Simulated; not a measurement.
Reactions of C3H4Se2 (`C=CC(=[Se])[SeH]`).

Isolated molecules relaxed with PBE0-D4/def2-TZVP; ΔE leaves out vibrations. CBS: MP2 limit from def2 TZ/QZ plus the TZ coupled-cluster correction, frozen cores. This one scheme is used for every species. Functionals use def2-TZVPP. For Se outer-core shells are correlated without core-valence functions, which leaves a few kJ/mol of doubt a bond. Scalar relativity is left out up to krypton. One conformer a species, not always the lowest.

| reaction | PBE-D4 (eV) | CCSD/CBS(def2) (eV) | B2PLYP (eV) |
| --- | --- | --- | --- |
| `C=CC(=[Se])[SeH]` + `C=N` → `N=C[SeH]` + `C=CC=[Se]` | 0.09 | 0.06 | 0.06 |
| `C=CC(=[Se])[SeH]` + `NBO` → `NB(O)[SeH]` + `C=CC=[Se]` | -0.44 | -0.65 | -0.54 |
| `C=CC(=[Se])[SeH]` + `CBCl` → `CB(Cl)[SeH]` + `C=CC=[Se]` | -0.84 | -0.98 | -0.88 |
| `C=CC(=[Se])[SeH]` + `BCl` → `ClB[SeH]` + `C=CC=[Se]` | -0.92 | -1.03 | -0.96 |
| `C=CC(=[Se])[SeH]` + `NC[SiH3]` → `NC([SiH3])[SeH]` + `C=CC=[Se]` | 0.36 | 0.23 | 0.31 |

Question: Give the CCSD(T)/CBS values in the same order. (Best estimate.)

Answer: the program gave: 0.09, -0.60, -0.96, -1.00, 0.25 eV.

Largest T1 diagnostic: 0.018, for `C=CC=[Se]`.

Wall times of runs on species here (4 to 11 atoms): PBE-D4/def2-TZVPP single point (12 runs), 0.6 to 3.2 s each; PBE0-D4/def2-TZVP vibrational analysis (11 runs), 3.1 s to 3.8 min each. They ran on 2 to 4 threads of various Arm Neoverse and Intel Xeon processors (where recorded). Some hosts were shared with other jobs. The program was a development build.
